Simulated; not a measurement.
Ac7+, configuration [Hg] 6p2. Method: non-relativistic Kohn-Sham, LB94 model potential, spin-polarised, spherical densities, point nucleus; open shells are filled with parallel spins first (spin-orbit coupling, left out, can overturn this in heavy ions); relativity is left out, which matters for an element this heavy; computed with a radial shooting solver on a logarithmic mesh with Libxc functionals.

Normalised radial functions P(r) = r R(r), r in bohr:

```
   r/bohr * 6p down (the largest magnitude, 0.825, reaches the edge; | marks zero)
 0.002822                             *
 0.004346                             *
 0.006749                             |*
  0.01048                             | *
  0.01614                             |  *
  0.02506                             |    *
  0.03891                             |     *
  0.06042                             | *
  0.09307                       *     |
   0.1445                      *      |
   0.2244                             |     *
   0.3456                             |         *
   0.5366                 *           |
   0.8333                  *          |
    1.294                             |                     *
    1.993                             |                          *
    3.094                             |      *
    4.805                             *
```

6p down (empty): eigenvalue -95.154 eV, 4 radial nodes at r = 0.0681, 0.188, 0.432, 0.978 bohr, <r> = 1.77 bohr, 90 % of the charge inside 2.48 bohr.

Cost: the run behind this took 0.28 s (wall time) on one thread (processor not recorded).
